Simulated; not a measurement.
Charge is removed step by step from the 3s down level of the rubidium ion Rb2+, starting from [Ne] 3s(up 1, down 1) 3p6 3d10 4s2 4p5. Calculated with a radial shooting solver on a logarithmic mesh with Libxc functionals: scalar-relativistic Kohn-Sham, PBE, spin-polarised, spherical densities, finite nucleus; open shells are filled with parallel spins first (spin-orbit coupling, left out, can overturn this in heavy ions); Fermi nuclear charge, rms radius 4.2036 fm. At the starting occupation the eigenvalue is -317.90 eV. Estimate the energy to remove one whole electron from this level, the eigenvalue at the end, and how far E(n) bends from a straight line.

Answer. Delta-SCF 332.59 eV; final eigenvalue -347.77 eV; the deviation from the straight line is -3.734 eV at 0.5 electron removed, the largest on the grid computed. Slater's transition state (half an electron removed) gives 332.63 eV. Integrating minus the eigenvalue over the occupation (Janak's theorem) gives 332.70 eV. In this scalar-relativistic scheme the density is built from large components alone, so the theorem holds only approximately. The mean slope of the eigenvalue, de/dn, is 29.9 eV per electron.

Timing: 5 timed runs behind this took 0.15 to 0.17 s of wall time each (median 0.17 s), on one thread (processor not recorded).
